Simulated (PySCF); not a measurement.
Cl3In, charge -1, doublet, at a GFN2-xTB geometry (such geometries of metal compounds can be far from the true shape) (a state made from the parent by changing its charge; the spin is typed, not shown lowest) (core potentials on In).

PySCF was given this input:
```python
from pyscf import gto, scf, dft

mol = gto.M(
    atom='''
In   -0.085964   -0.391910   -0.261744
Cl    2.342113    0.175013   -0.188861
Cl   -0.830550   -0.660276    2.103809
Cl   -1.263785    1.614885   -1.160510
''',
    basis='def2-svp',
    ecp={'In': 'def2-svp'},
    charge=-1,
    spin=1,
    verbose=4,
)

mf = dft.UKS(mol)
mf.xc = 'b3lyp'
mf.kernel()
mf.analyze()
```

### Question
Predict the <S^2> from PySCF with B3LYP/def2-SVP.

### Answer
0.752

### Question
Predict the HOMO energy from B3LYP/def2-SVP.

### Answer
-1.16 eV

### Question
Give the nuclear repulsion energy at the level B3LYP/def2-SVP.

### Answer
341.8322 Eh

### Question
What is the computed number of basis functions (B3LYP/def2-SVP)?

### Answer
80

### Question
Estimate the total energy that B3LYP/def2-SVP returns for this input.

### Answer
-1570.6327 Eh

These values belong to the state on which the SCF converged, which isn't shown to be the lowest.

### Question
Roughly what does it cost on one core?

### Answer
very roughly 14 core-seconds.
